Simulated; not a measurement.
Species: the thulium ion Tm15+. Configuration: [Kr] 4d10 4f8 (the NIST ground configuration).

Method: Dirac Kohn-Sham, PBE, spin-unpolarised, spherical densities, finite nucleus; open shells fill j = l - 1/2 first; Fermi nuclear charge, rms radius 5.2256 fm; computed with a radial shooting solver on a logarithmic mesh with Libxc functionals.

Energy parts (hartree):
| part | energy |
|---|---|
| total | -13504.7053 |
| kinetic | 14956.2477 |
| electron-nucleus | -32803.2646 |
| Hartree | 4617.1938 |
| exchange-correlation | -274.8821 |

Orbitals (lengths in bohr, moments of r in powers of bohr; <r^-3> diverges for s and p1/2; r(90%) holds 90 % of the orbital's charge):
orbital,occ.,eigenvalue (hartree),r(90%),<1/r>,<r^-3>,<r>
1s1/2,2,-2188.017,0.0363,79.07,-,0.02001
2s1/2,2,-379.1163,0.131,19.05,-,0.08430
2p1/2,2,-361.9822,0.116,19.03,-,0.07007
2p3/2,4,-325.9555,0.126,16.42,12820,0.07746
3s1/2,2,-94.67406,0.324,6.982,-,0.2204
3p1/2,2,-87.12390,0.316,6.898,-,0.2102
3p3/2,4,-79.51100,0.335,6.231,2816,0.2240
3d3/2,4,-66.61365,0.307,6.116,480.7,0.1972
3d5/2,6,-64.94999,0.313,5.954,418.4,0.2015
4s1/2,2,-28.12734,0.705,2.958,-,0.4919
4p1/2,2,-25.06687,0.723,2.856,-,0.4983
4p3/2,4,-23.28491,0.764,2.631,662.6,0.5274
4d3/2,4,-18.21412,0.809,2.438,99.99,0.5437
4d5/2,6,-17.87700,0.822,2.385,85.87,0.5531
4f5/2,6,-11.57419,0.930,2.048,16.67,0.5900
4f7/2,2,-11.50953,0.937,2.030,16.12,0.5946
5s1/2,0,-11.81553,1.42,1.360,-,1.014
5p1/2,0,-10.69814,1.49,1.290,-,1.060
5p3/2,0,-10.24323,1.55,1.222,172.5,1.106

The highest occupied level is 4f7/2 at -313.19 eV. The configuration is held as typed, so some empty levels lie below it. For comparison, the ionisation energy in NIST's Atomic Spectra Database is 352 eV (theoretical). In exact Kohn-Sham theory the highest level is minus the ionisation energy, but local and semilocal functionals leave it too shallow, through self-interaction and a potential that decays too fast; potentials with the right tail come closer. Summed over all electrons, <r^2> = 10.13 bohr^2, which gives a Langevin (diamagnetic) susceptibility term of -8.02 x 10^-6 cm^3/mol. The electron density at the nucleus is 9.489e+05 e/bohr^3. The density falls to 0.001 e/bohr^3 at r = 1.78 bohr.

Beside tabulated values, note that spin-unpolarised runs miss the spin-polarisation part of the exchange energy of open shells.

The run behind this took 0.14 s of wall time on one thread (processor not recorded).
